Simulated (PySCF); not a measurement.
CH4Cl2OSi2. Atoms are numbered in the order given.

```xyz
10

Cl     1.5075     0.1130     1.6903
Si     0.2986    -0.0178     0.0000
Cl     1.5075     0.1130    -1.6903
C     -0.9314    -1.5100     0.0000
O     -2.1767    -0.7741     0.0000
Si    -1.8535     0.9118     0.0000
H     -0.8543    -2.1560    -0.9022
H     -0.8543    -2.1560     0.9022
H     -2.3873     1.6040     1.2244
H     -2.3873     1.6040    -1.2244
```

Geometry optimised at PBE-D3(BJ)/def2-SVP. The structure was generated by enumeration, and PubChem lists no compound with its InChIKey, so it may never have been made.

Computed with PySCF with PBE/def2-TZVP.

ESP charges are fitted to the potential on shells at 1.4 to 2.0 van der Waals radii. Atomic charges (e):

| atom | meta-Löwdin | Löwdin | ESP fit | Mulliken | IAO |
|---|---|---|---|---|---|
| Cl1 | -0.26 | 0.23 | -0.07 | -0.19 | (withheld) |
| Si2 | 0.65 | -0.41 | 0.01 | 0.38 | (withheld) |
| Cl3 | -0.26 | 0.23 | -0.07 | -0.19 | (withheld) |
| C4 | -0.24 | -0.43 | -0.02 | -0.12 | (withheld) |
| O5 | -0.57 | 0.05 | -0.32 | -0.31 | -0.61 |
| Si6 | 0.56 | 0.13 | 0.38 | 0.23 | 0.65 |
| H7 | 0.13 | 0.13 | 0.10 | 0.12 | 0.16 |
| H8 | 0.13 | 0.13 | 0.10 | 0.12 | 0.16 |
| H9 | -0.07 | -0.03 | -0.05 | -0.01 | -0.10 |
| H10 | -0.07 | -0.03 | -0.05 | -0.01 | -0.10 |

Question: Complete the blanks. (Estimate from the structure and the level; the computed values follow.)

Answer: 
- Cl1, IAO: -0.28
- Si2, IAO: 0.74
- Cl3, IAO: -0.28
- C4, IAO: -0.33

Question: Give the Mayer and Wiberg (Löwdin basis) orders of the bonds. (An estimate is asked for; the answer gives what the named calculation found.)

Answer: 
```csv
bond,Mayer,Wiberg
Cl1–Si2,1.16,1.82
Si2–Cl3,1.16,1.82
Si2–C4,0.92,1.09
C4–O5,0.99,1.45
Si2–Si6,0.91,1.02
O5–Si6,1.12,1.45
C4–H7,0.92,0.89
C4–H8,0.92,0.89
Si6–H9,0.90,0.94
Si6–H10,0.90,0.94
```
